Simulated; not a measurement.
Isolated molecules relaxed with PBE0-D4/def2-TZVP; ΔE leaves out vibrations. CCSD(T)/CBS adds triple-zeta CCSD(T) − MP2 to the extrapolated MP2 energy (def2 sets, frozen cores). For Ge outer-core shells are correlated without core-valence functions, which leaves a few kJ/mol of doubt a bond. Scalar relativity is left out up to krypton. One conformer a species, not always the lowest.

Reaction (substitution at a C–Ge bond): `[CH3][AlH][GeH2][CH3]` + `O[SiH](F)O[SiH2]Cl` → `CO[SiH](F)O[SiH2]Cl` + `[CH3][AlH][GeH3]`

`[CH3][AlH][GeH2][CH3]`:

Z-matrix (Å, degrees):
```
C
Al 1 1.955
H 1 1.092 2 113.3
H 1 1.096 2 110.6 3 121.5
H 1 1.096 2 110.5 3 -121.4
Ge 2 2.484 1 119.9 3 -179.2
H 2 1.593 1 120.7 3 0.8
C 6 1.969 2 114.3 1 -0.8
H 6 1.549 2 110.8 1 121.2
H 6 1.549 2 110.9 1 -122.8
H 8 1.091 6 110.3 2 -60.0
H 8 1.091 6 110.4 2 179.9
H 8 1.091 6 110.3 2 59.7
```

`O[SiH](F)O[SiH2]Cl`:

```xyz
10

O     1.099   -0.325    1.793
Si   -0.455   -0.361    1.344
F    -1.205    0.958    1.816
O    -0.626   -0.441   -0.273
Si   -0.122    0.142   -1.700
Cl    1.658    1.149   -1.429
H     1.706    0.262    1.337
H    -1.094   -1.519    1.974
H    -1.096    1.112   -2.237
H     0.136   -0.977   -2.626
```

`CO[SiH](F)O[SiH2]Cl`:

Cartesian coordinates in Å:
```
C -0.383 0.171 -2.106
O -0.413 -0.940 -1.235
Si -0.985 -0.960 0.274
F -0.729 -2.427 0.812
O -0.218 0.092 1.243
Si 1.160 0.648 1.899
Cl 2.391 1.374 0.427
H -0.071 -0.181 -3.089
H -1.371 0.634 -2.200
H 0.331 0.922 -1.757
H -2.425 -0.665 0.346
H 0.827 1.770 2.797
H 1.886 -0.438 2.589
```

`[CH3][AlH][GeH3]`:

Cartesian coordinates in Å:
```
C 1.583 0.797 -0.793
Al -0.189 -0.015 -0.882
Ge -1.360 -0.720 1.189
H 2.301 0.095 -0.353
H 1.965 1.103 -1.769
H 1.577 1.674 -0.137
H -0.919 -0.250 -2.277
H -2.721 -0.010 1.354
H -0.566 -0.443 2.483
H -1.673 -2.232 1.186
```

```csv
level,ΔE (kcal/mol)
HF/def2-TZVPP,15.9
MP2/def2-TZVPP,22.0
CCSD(T)/def2-TZVPP,19.9
MP2/def2-QZVPP,22.1
```

(1) What does CCSD(T)/CBS give? (An estimate is asked.)

Largest T1 diagnostic among the species: 0.011.

Answers

(1) The calculation gave: +20.3 kcal/mol. The listed levels differ from it by -4.4, 1.7, -0.4, 1.8 kcal/mol.

In def2-TZVPP, CCSD(T) changes the Hartree–Fock value by +4.0 kcal/mol (the triples alone add +0.4 kcal/mol) and MP2 changes it by +6.1 kcal/mol.

CCSD(T)/CBS has its own doubt, a few kJ/mol and more with outer-core shells, so smaller differences from it don't rank the levels.

Wall-clock times of runs on species here (10 to 13 atoms): PBE0-D4/def2-TZVPP single point (4 runs), 1.6 to 4 s each on 2 to 4 threads, plus one NVIDIA H100 GPU for one of the runs; MP2/def2-QZVPP single point (4 runs), 6.5 to 33 s each on 2 to 4 threads, plus one NVIDIA H100 GPU for one of the runs; PBE0-D4/def2-TZVP relaxation (4 runs), 15 s to 2.6 min each on 2 to 4 threads, plus one NVIDIA H100 GPU for one of the runs; CCSD(T)/def2-TZVPP single point (4 runs), 14 s to 4.2 min each on 2 to 4 threads, plus one NVIDIA H100 GPU for one of the runs; PBE0-D4/def2-TZVP vibrational analysis (2 runs), 67 s to 2 min each on 2 to 4 threads. They ran on various AMD EPYC and Arm Neoverse processors (where recorded). Some hosts and some GPUs were shared with other jobs. The program was a development build.
